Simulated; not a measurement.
The same path of CH5N + ClH5Si2 (15 atoms, charge 0, multiplicity 1) was run twice with different band settings. Lost on the way: Si1–Cl2. Made: Si1–N7.

The calculation used an electronic-structure code, RKS revPBE-D4/6-31G*.

Relaxed end points:

```xyz
15
Properties=species:S:1:pos:R:3
Si -1.160 -1.085 1.327
Cl 0.480 -1.330 2.639
H -1.016 -2.084 0.218
H -2.341 -1.520 2.154
Si -1.336 1.115 0.552
H 1.755 0.417 0.297
N 1.145 -0.179 -0.273
C 1.294 0.161 -1.702
H -2.617 1.752 1.041
H -0.213 1.971 1.056
H -1.394 1.147 -0.946
H 1.480 -1.135 -0.112
H 1.003 1.213 -1.854
H 2.318 0.020 -2.105
H 0.601 -0.464 -2.291
```

```xyz
15
Properties=species:S:1:pos:R:3
Si -0.948 -0.872 0.179
Cl 1.294 0.871 2.129
H -1.489 -1.415 -1.115
H -1.164 -1.889 1.255
Si -1.631 1.323 0.677
H 1.244 -0.249 0.852
N 0.901 -0.890 -0.072
C 1.408 -0.219 -1.303
H -1.784 1.546 2.141
H -0.739 2.309 -0.005
H -2.993 1.439 0.030
H 1.293 -1.837 0.021
H 1.088 0.833 -1.271
H 2.508 -0.248 -1.308
H 1.013 -0.702 -2.211
```

Common settings: spring 5.0 eV/Å²; optimiser quadratic models (default); start path through a guess of the saddle point; force threshold 0.05 eV/Å; iteration limit 60; end points relaxed.

| run | movable images | climbing image |
| --- | --- | --- |
| 1 | 7 | yes |
| 2 | 2 | no |

(1) What does each run give, and how far can it be trusted?

## Answers

(1) Run 1: converged after 28 iterations, highest image 0.354 eV above the first end. Beside the main top the profile has a ripple of under 15 meV (maxima at images 1, 6), which may be a very shallow well or noise. A vibrational analysis at the climbing image gives one clearly imaginary mode, 85i cm⁻¹: a first-order saddle point.
Run 2: converged after 12 iterations, highest image 0.354 eV above the first end. No image climbed, so the highest image needn't sit at the top of the path. So few images can step over the top or miss a turn of the path.
The orbitals stay closed-shell, which can raise the energy where a bond breaks towards radicals; this wasn't checked here.

Wall time of the runs: revPBE-D4/6-31G* relaxation (2 runs, 15 atoms), 50 to 51 s each; revPBE-D4/6-31G* vibrational analysis, 2.4 min; revPBE-D4/6-31G* path search (2 runs, 15 atoms), 73 s to 8.4 min each. They ran on 2 threads of Arm Neoverse V2. Launch command: `dft run input.yaml --threads 2 --pin off --max-ram 3072MiB --backend cpu --events-out ev --progress --plain --runs-dir out`. Each time covers all that its run computed. The hosts were shared, so the times are rough. The program was a development build.
